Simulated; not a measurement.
Results of a calculation; reference values are marked as such.
Correlation energies from several functionals, in hartree. Species: B3+ [He]; Rb4+ [Ar] 3d10 4s2 4p3; Rb [Kr] 5s1; K [Ar] 4s1; Md60+ [Kr] 4d5. Code: a radial shooting solver on a logarithmic mesh with Libxc functionals. Model: non-relativistic Kohn-Sham, exchange-only PBE, spin-polarised, spherical densities, point nucleus. Every spin shell is full or empty, so the densities are truly spherical. Functionals are evaluated on that one density, not self-consistently.

| functional | B3+ | Rb4+ | Rb | K | Md60+ |
|---|---|---|---|---|---|
| PW92 | -0.16248 | -3.1297 | -3.3429 | -1.4876 | -5.3046 |
| VWN5 | -0.16336 | -3.1446 | -3.3580 | -1.4945 | -5.3210 |
| Wigner | -0.10592 | -1.7026 | -1.9268 | -0.94707 | -2.2075 |
| P86 | -0.052605 | -1.8765 | -2.0476 | -0.83258 | -3.2237 |
| PW91 | -0.055159 | -1.7950 | -1.9488 | -0.79779 | -2.8547 |
| AM05 | -0.14160 | -2.8962 | -3.0903 | -1.3523 | -4.9636 |
| TPSS | -0.047319 | -1.6488 | -1.7986 | -0.73217 | -2.5209 |
| B95 | -0.060186 | -2.0128 | -2.1613 | -0.85339 | -3.6792 |

Run times: 5 timed runs behind this took 0.11 to 0.28 s of wall time each (median 0.24 s), on one thread (processor not recorded).
